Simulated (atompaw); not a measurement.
**Logarithmic derivatives: Cm, PAW (atompaw)**

```json
{"Element": "curium (Cm)", "Generator": "atompaw 4.2.0.5", "Type": "PAW", "Functional": "PBE", "Relativity": "scalar-relativistic", "Frozen core": "[Xe] 4f14 5d10", "Valence charge": "18", "Reference configuration": "5f7 6s2 6p6 6d1 7s2 7p0", "Partial waves": "6s (bound): rc 2.50 bohr; 7s (bound): rc 3.00 bohr; 6p (bound): rc 2.90 bohr; 7p (bound, empty): rc 2.80 bohr; 6d (bound): rc 3.00 bohr; 6d channel at 0.65 Ry: rc 3.00 bohr; 5f (bound): rc 0.90 bohr; 5f channel at 0.15 Ry: rc 0.90 bohr", "Local potential": "troulliermartins scheme with l = 4 at 0 Ry, radius 2.80 bohr", "Core correction": "smooth core density matched at 2.65 bohr", "Augmentation charge": "gaussian compensation charge, radius 3.00 bohr; PAW radius 3.00 bohr; waves and projectors: custom rrkj gramschmidtortho"}
```

The phase is arctan(r·u′/u) with u = r·R(r), unwrapped; energies in Ry, scanned from -6 to 5 Ry. A pole is an energy at which the radial function vanishes at the test radius. The pseudo phase is shifted by a multiple of π to meet the all-electron one at the reference energy, and phase errors are pseudo minus all-electron; the curves can meet again beyond the range given. Levels narrower than the energy grid can be missing from the lists of poles.

Task: For each channel, where are the poles, and over which energies does the pseudopotential scatter like the atom?

Result:

```csv
channel,radius (bohr),reference energy (Ry),"poles, all-electron","poles, pseudo",unbroken range about the reference energy with phases within 0.05 rad,phase error 1 Ry above the reference energy (rad)
s,3.02,-0.33,"-4.09, 2.01","-4.09, 1.54, 4.78",below 1.4,-0.025
p,3.02,-0.08,"-1.75, 3.82","-1.75, 4.23",the whole range,+0.022
d,3.02,-0.15,0.74,"0.74, 2.96",below 2.6,+0.000
f,3.02,-0.50,"-0.44, 3.70","-0.44, 3.75",the whole range,+0.000
```

Phases in the p channel:

```csv
E (Ry),all-electron,pseudo
-6.00,1.426,1.426
-5.76,1.422,1.422
-5.52,1.418,1.419
-5.28,1.414,1.414
-5.04,1.409,1.410
-4.80,1.404,1.404
-4.56,1.398,1.399
-4.32,1.392,1.392
-4.08,1.384,1.385
-3.84,1.376,1.376
-3.60,1.365,1.366
-3.36,1.353,1.353
-3.12,1.336,1.337
-2.88,1.313,1.314
-2.64,1.276,1.277
-2.40,1.202,1.203
-2.16,0.913,0.914
-1.92,-1.247,-1.247
-1.68,-1.618,-1.618
-1.44,-1.708,-1.707
-1.20,-1.757,-1.756
-0.96,-1.796,-1.796
-0.72,-1.834,-1.834
-0.48,-1.877,-1.877
-0.24,-1.930,-1.930
0.00,-2.001,-2.000
0.24,-2.104,-2.104
0.48,-2.273,-2.271
0.72,-2.574,-2.565
0.96,-3.095,-3.070
1.20,-3.690,-3.656
1.44,-4.077,-4.047
1.68,-4.289,-4.265
1.92,-4.414,-4.393
2.16,-4.494,-4.475
2.40,-4.551,-4.532
2.64,-4.593,-4.574
2.88,-4.626,-4.607
3.12,-4.653,-4.633
3.36,-4.676,-4.655
3.60,-4.696,-4.673
3.84,-4.714,-4.690
4.08,-4.731,-4.704
4.32,-4.747,-4.717
4.56,-4.763,-4.729
4.80,-4.779,-4.740
```

Run time: the atompaw run behind this took 10 s of wall time on one thread (processor not recorded).
